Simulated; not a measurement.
Born–Oppenheimer molecular dynamics of BClFH₂N (6 atoms, charge 0, multiplicity 1). It starts from a rough guess of a transition structure, not a stationary point.

These are results of an electronic-structure code, UKS B3LYP-D4/cc-pVDZ, not measurements.

```json
{
 "ensemble": "NVE (velocity Verlet)",
 "time step": "0.5 fs",
 "steps asked": "150",
 "starting velocities drawn for": "300 K",
 "seed": "538773"
}
```

Frames 5 fs apart, positions in Å.

Velocities at 0.0 fs (Å/ps):

```
B -4.84 -1.06 5.27
F -0.14 2.87 -1.51
N 4.19 -1.01 -2.38
H -33.08 -8.09 -8.81
Cl 0.32 -0.93 0.69
H 18.14 11.98 -10.55
```

```xyz
6
Properties=species:S:1:pos:R:3 time_fs=0.0 energy_less_start_eV=0.000 T=300
B -0.211 0.391 -0.341
F -1.161 0.004 0.994
N 0.725 -0.484 0.023
H -0.153 -0.664 1.017
Cl -0.811 1.554 -1.375
H 1.611 -0.801 -0.317
6
Properties=species:S:1:pos:R:3 time_fs=5.0 energy_less_start_eV=-0.422 T=1118
B -0.234 0.370 -0.293
F -1.164 0.024 0.982
N 0.742 -0.492 0.018
H -0.102 -0.733 0.860
Cl -0.812 1.553 -1.375
H 1.655 -0.727 -0.362
6
Properties=species:S:1:pos:R:3 time_fs=10.0 energy_less_start_eV=-2.353 T=4831
B -0.284 0.343 -0.204
F -1.171 0.056 0.949
N 0.754 -0.501 0.013
H 0.463 -1.095 0.737
Cl -0.814 1.557 -1.379
H 1.653 -0.695 -0.374
6
Properties=species:S:1:pos:R:3 time_fs=15.0 energy_less_start_eV=-1.639 T=3468
B -0.383 0.317 -0.069
F -1.176 0.103 0.893
N 0.791 -0.524 0.001
H 1.047 -1.505 0.740
Cl -0.813 1.558 -1.382
H 1.680 -0.622 -0.501
6
Properties=species:S:1:pos:R:3 time_fs=20.0 energy_less_start_eV=-1.379 T=2973
B -0.401 0.278 0.009
F -1.224 0.151 0.870
N 0.852 -0.585 0.004
H 1.280 -1.246 0.409
Cl -0.808 1.552 -1.377
H 1.518 -0.312 -0.780
6
Properties=species:S:1:pos:R:3 time_fs=25.0 energy_less_start_eV=-1.386 T=2982
B -0.282 0.222 -0.024
F -1.330 0.192 0.908
N 0.883 -0.565 -0.058
H 1.524 -1.404 0.533
Cl -0.797 1.537 -1.364
H 1.179 -0.054 -0.896
6
Properties=species:S:1:pos:R:3 time_fs=30.0 energy_less_start_eV=-1.298 T=2790
B -0.215 0.175 -0.032
F -1.418 0.228 0.938
N 0.909 -0.531 -0.130
H 1.400 -1.090 0.386
Cl -0.778 1.510 -1.342
H 1.231 -0.084 -1.003
6
Properties=species:S:1:pos:R:3 time_fs=35.0 energy_less_start_eV=-1.589 T=3371
B -0.299 0.190 0.003
F -1.456 0.252 0.942
N 0.922 -0.462 -0.241
H 1.556 -1.133 0.524
Cl -0.751 1.474 -1.313
H 1.565 -0.329 -1.054
6
Properties=species:S:1:pos:R:3 time_fs=40.0 energy_less_start_eV=-1.390 T=2967
B -0.447 0.254 0.028
F -1.446 0.261 0.925
N 0.957 -0.420 -0.317
H 1.294 -0.890 0.426
Cl -0.721 1.431 -1.280
H 1.682 -0.503 -1.012
6
Properties=species:S:1:pos:R:3 time_fs=45.0 energy_less_start_eV=-0.736 T=1725
B -0.521 0.316 -0.017
F -1.416 0.254 0.913
N 0.919 -0.362 -0.347
H 1.213 -0.945 0.658
Cl -0.695 1.393 -1.251
H 1.587 -0.458 -1.130
6
Properties=species:S:1:pos:R:3 time_fs=50.0 energy_less_start_eV=-1.886 T=3916
B -0.468 0.319 -0.098
F -1.385 0.235 0.918
N 0.822 -0.316 -0.283
H 1.174 -0.887 0.379
Cl -0.679 1.378 -1.245
H 1.288 -0.313 -1.169
6
Properties=species:S:1:pos:R:3 time_fs=55.0 energy_less_start_eV=-1.073 T=2380
B -0.385 0.252 -0.099
F -1.341 0.207 0.921
N 0.709 -0.276 -0.209
H 1.292 -1.104 0.397
Cl -0.679 1.399 -1.276
H 1.012 -0.148 -1.190
```

Of the whole run (75 fs, mean temperature of the second half 3233 K): The conserved energy stayed within 3.8 meV per atom of its start (net change 0.049 meV per atom), so there is no drift, though single steps change it by up to 21 meV in the whole system, a sign of fast motions only just resolved. The system heated up, since it started high on the potential surface and ran downhill. A run of 0.075 ps of so small a system gives no equilibrium averages. The orbitals stay closed-shell, which can raise the energy where a bond breaks towards radicals; this wasn't checked here.

Run time: 8.7 min on 2 threads of Arm Neoverse N1, on a shared host, peak memory 0.17 GiB.
